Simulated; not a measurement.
Values are calculated unless marked as measured or tabulated.
Bh IV, 104 electrons, occupied as [Rn] 5f14 6d3 7s1 (not the ground configuration). Code: a radial shooting solver on a logarithmic mesh with Libxc functionals. Model: scalar-relativistic Kohn-Sham, BP86, spin-unpolarised, spherical densities, finite nucleus; Fermi nuclear charge, rms radius 5.97 fm (estimated from 0.836 A^(1/3) + 0.57 fm).

Local quantities along the radius. ELF = 1/(1 + alpha^2) is the electron localisation function; alpha = (tau - tau_W)/tau_unif compares the Pauli kinetic energy density with that of the uniform gas. tau is taken from the large components.

r (bohr)     ELF    alpha
0.0007442  1.000  0.01518
0.001009   1.000  0.01872
0.001378   0.999  0.02421
0.001867   0.999  0.03276
0.002551   0.998  0.04789
0.003458   0.994  0.07556
0.004724   0.982   0.1347
0.006402   0.934   0.2665
0.008746   0.744   0.5865
0.01185    0.431    1.149
0.01606    0.343    1.384
0.02195    0.554   0.8972
0.02974    0.743   0.5877
0.04063    0.663   0.7132
0.05507    0.373    1.298
0.07523    0.491    1.018
0.102      0.697   0.6587
0.1393     0.425    1.164
0.1888     0.453    1.100
0.2579     0.707   0.6439
0.3495     0.386    1.261
0.4775     0.473    1.055
0.6471     0.627   0.7717
0.8841     0.471    1.060
1.198      0.502   0.9957
1.637      0.423    1.168
2.218      0.256    1.706
3.031      0.174    2.177
4.107      0.044    4.679
5.611      0.001    27.39

On this mesh the ELF has minima near r = 0.016, 0.065, 0.16, 0.41 bohr, which separate the shells, and maxima near 0.030 (0.74), 0.10 (0.70), 0.26 (0.71), 0.56 (0.63), 1.2 (0.50).

Cost: the calculation behind this needed 0.19 s of wall time on one thread of Arm Neoverse V2. The host was shared with other jobs.
